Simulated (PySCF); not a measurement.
# ¹⁷O chemical shifts

- shielding tensors at PBE0/pcSseg-1 (GIAO)
- geometry from GFN2-xTB
- program: PySCF 2.14.0 with density-fitted response routines
- one conformer, non-relativistic, in vacuum, equivalent nuclei averaged

Shieldings were converted by a linear fit to measured shifts: ¹⁷O (scatter 10.7 ppm rms, 12.2 ppm with the 3 outliers that the fit left out vs liquid water, solution or neat liquid). A few per cent of atoms miss by over 2 rms, more outside the fitted compound classes.

Q: Give the ¹⁷O shifts of `C=C(OC(F)(F)F)C(C)(C)C`, `O=C1CCO[C@H]1CC(F)(F)F`, `CC[P@](=O)(O)C(C)(C)C`, `C=CC(=O)O[C@H](C)C(F)(F)F`, `C=CO[C@H](CC)CC(F)(F)F`.

A: 
```tsv
compound	environment	δ (ppm)
C=C(OC(F)(F)F)C(C)(C)C	ether oxygen	120.5
[O:1]=[C:2]1[CH2:3][CH2:4][O:5][C@H:6]1[CH2:7][C:8]([F:9])([F:10])[F:11]	O1: ketone oxygen	544.3
[O:1]=[C:2]1[CH2:3][CH2:4][O:5][C@H:6]1[CH2:7][C:8]([F:9])([F:10])[F:11]	O5: ether oxygen	12.1
[CH3:1][CH2:2][P@:3](=[O:4])([OH:5])[C:6]([CH3:7])([CH3:8])[CH3:9]	O4: P=O oxygen	71.7
[CH3:1][CH2:2][P@:3](=[O:4])([OH:5])[C:6]([CH3:7])([CH3:8])[CH3:9]	O5: oxygen bonded to P, H	45.7
[CH2:1]=[CH:2][C:3](=[O:4])[O:5][C@H:6]([CH3:7])[C:8]([F:9])([F:10])[F:11]	O4: ester carbonyl oxygen	322.7
[CH2:1]=[CH:2][C:3](=[O:4])[O:5][C@H:6]([CH3:7])[C:8]([F:9])([F:10])[F:11]	O5: ester alkoxy oxygen	159.4
C=CO[C@H](CC)CC(F)(F)F	ether oxygen	100.2
```

Q: Match the shifts 489.1, 456.8, 120.5, -9.0 ppm to `C=C(OC(F)(F)F)C(C)(C)C`, `C=Cc1csc(C(=O)Cl)c1`, `FC[C@@H]1COC[C@H](C(F)F)C1`, `C[C@@H]1CC[C@@](F)(C(=O)Cl)C1`.

A: 489.1: C[C@@H]1CC[C@@](F)(C(=O)Cl)C1 (carbonyl oxygen); 456.8: C=Cc1csc(C(=O)Cl)c1 (carbonyl oxygen); 120.5: C=C(OC(F)(F)F)C(C)(C)C (ether oxygen); -9.0: FC[C@@H]1COC[C@H](C(F)F)C1 (ether oxygen).

Timing: 9 timed runs behind this (PBE0/pcSseg-1 NMR shielding; inputs of 15 to 24 atoms) needed 46 s to 1.8 min of wall time each (median 56 s), on one thread of Arm Neoverse N1 or Arm Neoverse V1 (where recorded). Some hosts were shared with other jobs, which can slow a run.
